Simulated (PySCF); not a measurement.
# Radial density of Th⁶⁴⁺ (thorium, charge +64)

UHF, [Ar] 3d8, high-spin 3F determinant. All numbers are calculated (PySCF 2.14, the non-relativistic Hamiltonian (point nucleus), in an even-tempered Gaussian basis (16 s from 19 bohr⁻², ratio 2.5; 10 p from 25 bohr⁻², ratio 2.5; 7 d from 25 bohr⁻², ratio 2.5; 4 f from 97 bohr⁻², ratio 2.7; 3 g from 150 bohr⁻², ratio 2.7)).

```tsv
r (bohr)	4πr²ρ (e/bohr)	4πr²(ρα − ρβ)
0.000305	0.5776	0.0000
0.000512	1.574	0.0000
0.000862	4.182	0.0000
0.00145	10.64	-0.0001
0.00244	25.21	-0.0003
0.00410	52.95	-0.0005
0.00690	91.18	-0.0007
0.0116	115.5	0.0031
0.0195	107.2	0.0634
0.0328	126.4	0.6974
0.0552	155.5	4.6069
0.0929	114.0	13.9775
0.156	113.4	12.1401
0.263	16.93	1.3386
0.442	0.1241	0.0089
```

A non-relativistic calculation at this Z misses sizeable relativistic shifts. Spin-orbit coupling is strong in this species (close to jj coupling), so the high-spin LS determinant is a model state, not a physical level.
